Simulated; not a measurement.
The gradient vanishes at this geometry of Nb(O)Cl2.

```xyz
4

Nb     0.1244    -0.0570    -0.0321
O      1.7288    -0.7925    -0.4462
Cl    -0.8082    -0.3698     2.1084
Cl    -1.0452     1.2192    -1.6299
```
Charge 0, spin multiplicity 4.

**Question.** A frequency calculation with PBE/def2-TZVP with def2 ECPs, unrestricted as run follows. What does it show?

**Answer.** Minimum. Vibrational wavenumbers (cm⁻¹): 57, 70, 96, 275, 315, 630. At this level the state lies 82.7 kcal/mol above the end found at multiplicity 2. At this point <S²> = 3.76. Spin–orbit coupling is left out, which matters for heavy atoms.
